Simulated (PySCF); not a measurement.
H₄MgO₂Si (SMILES [OH][Mg][O][SiH3]), singlet, geometry from GFN2-xTB (such geometries of metal compounds can be far from the true shape); PBE0/6-31G, IEF-PCM(water) (PySCF).

This input is right and runs as meant.

PySCF was given this input:
```python
from pyscf import gto, scf, dft, solvent

mol = gto.M(
    atom='''
Mg    1.167154   -0.275936    0.814698
O     1.044849    1.003204    1.979790
H     0.328616    1.632562    1.939959
O     0.029484   -0.533182   -0.505731
Si   -1.284118   -0.138577   -1.338591
H    -2.479518   -0.200832   -0.476606
H    -1.320095   -1.160763   -2.394592
H    -1.151869    1.220168   -1.897336
''',
    basis='6-31g',
    charge=0,
    spin=0,
    verbose=4,
)

mf = dft.RKS(mol)
mf.xc = 'pbe0'
mf = mf.PCM()
mf.with_solvent.method = 'IEF-PCM'
mf.with_solvent.eps = 78.3553
mf.kernel()
```

It converges to -642.01441 Eh.

Edit:
```diff
 mf.with_solvent.method = 'IEF-PCM'
-mf.with_solvent.eps = 78.3553
+mf.with_solvent.eps = 'water'
 mf.kernel()
```

What happens when this is run?

Eps was given the solvent's name. The program stops before any SCF cycle: `TypeError: unsupported operand type(s) for -: 'str' and 'float'`.

Edit:
```diff
 mf = mf.PCM()
-mf.with_solvent.method = 'IEF-PCM'
+mf.with_solvent.method = 'IEFPCM-SMD'
 mf.with_solvent.eps = 78.3553
```

What does the program do after this edit?

The model's name is misspelt. The program stops before any SCF cycle: `RuntimeError: Unknown implicit solvent model: IEFPCM-SMD`.
